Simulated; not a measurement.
Consider the substitution at a C–C bond: `C#CC[SiH2]F` + NH₃ → `NC[SiH2]F` + `C#C`.

Gas-phase electronic energies from the program, PBE0-D4/def2-TZVP geometries. CBS: MP2 limit from def2 TZ/QZ plus the TZ coupled-cluster correction, frozen cores. This one scheme is used for every species. Functionals use def2-TZVPP. B3LYP here is the variant with VWN-RPA as its local correlation; programs differ in this. HSE06 is defined as in plane-wave codes. One conformer a species, not always the lowest.

```
         level  ΔE (kcal/mol)
   LDA (SPW92)           19.5
       BLYP-D4           18.1
      B3LYP-D4           18.4
    r2SCANh-D4           19.6
  CAM-B3LYP-D4           17.8
        revPBE           18.8
         HSE06           19.1
MP2/def2-TZVPP           19.6
```

Problem. What does CCSD(T)/CBS give? (Estimate.)

Solution. The program gave: +18.0 kcal/mol. The listed levels differ from it by 1.5, 0.1, 0.4, 1.6, -0.2, 0.8, 1.1, 1.6 kcal/mol.

Largest T1 diagnostic among the species: 0.013.

Leaving LDA and LC-ωPBE aside and taking each functional with its dispersion term where it has one, the values, not all of them listed here, spread over 2.4 kcal/mol, from ωB97X-V to B97M-V. At CCSD(T), def2-SVP lies −2.4 kcal/mol from the extrapolated value and def2-TZVPP −0.2 kcal/mol.

CCSD(T)/CBS has its own doubt, a few kJ/mol and more with outer-core shells, so smaller differences from it don't rank the levels.

Wall-clock times of runs on species here (4 to 10 atoms): BLYP-D4/def2-TZVPP single point (4 runs), 0.35 to 2.6 s each; PBE0-D4/def2-TZVP vibrational analysis (4 runs), 6 s to 2.5 min each. They ran on 2 to 4 threads of AMD EPYC 7R13 or Arm Neoverse V1 (where recorded). Some hosts were shared with other jobs. The program was a development build.
